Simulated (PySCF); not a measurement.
3-ethylbenzoic acid, C9H10O2

Geometry:
| atom | x (Å) | y (Å) | z (Å) |
| --- | --- | --- | --- |
| C1 | 2.966 | -0.613 | 0.299 |
| C2 | 2.172 | 0.216 | -0.706 |
| C3 | 0.751 | 0.449 | -0.266 |
| C4 | 0.409 | 1.571 | 0.500 |
| C5 | -0.895 | 1.767 | 0.951 |
| C6 | -1.888 | 0.841 | 0.646 |
| C7 | -1.562 | -0.285 | -0.118 |
| C8 | -2.572 | -1.309 | -0.485 |
| O9 | -2.344 | -2.290 | -1.148 |
| O10 | -3.794 | -1.040 | -0.001 |
| C11 | -0.252 | -0.473 | -0.567 |
| H12 | 4.000 | -0.773 | -0.044 |
| H13 | 3.007 | -0.114 | 1.280 |
| H14 | 2.502 | -1.600 | 0.450 |
| H15 | 2.169 | -0.293 | -1.684 |
| H16 | 2.670 | 1.187 | -0.862 |
| H17 | 1.181 | 2.307 | 0.743 |
| H18 | -1.139 | 2.652 | 1.544 |
| H19 | -2.913 | 0.981 | 0.990 |
| H20 | -4.365 | -1.764 | -0.299 |
| H21 | -0.036 | -1.363 | -1.164 |

Method: PySCF, quadratic response CAM-B3LYP/def2-SVPD first hyperpolarisability, Taylor convention, gas phase. Geometry: PBE0-D3(BJ)/def2-SVP.

Problem. Give the tensor of the static β(0;0,0) in the axes of these coordinates.

Solution. In au, Taylor convention; rows are the first index (the induced dipole):
```csv
,xx,yy,zz,xy,xz,yz
x,+88.5,+103.5,-4.6,+111.5,+43.2,+42.5
y,+111.5,+31.0,-7.3,+103.5,+42.5,+10.8
z,+43.2,+10.8,-26.0,+42.5,-4.6,-7.3
```
Norm of βᵢ = ⅓ Σⱼ (βᵢⱼⱼ + βⱼᵢⱼ + βⱼⱼᵢ): 232.8 au, hyper-Rayleigh value 115.2 au.

The PySCF run behind this (21 atoms in its input) needed 1.8 min of wall time on one thread of Arm Neoverse V1, with a peak memory of 1.4 GiB. The host was shared with other jobs, which can slow a run.
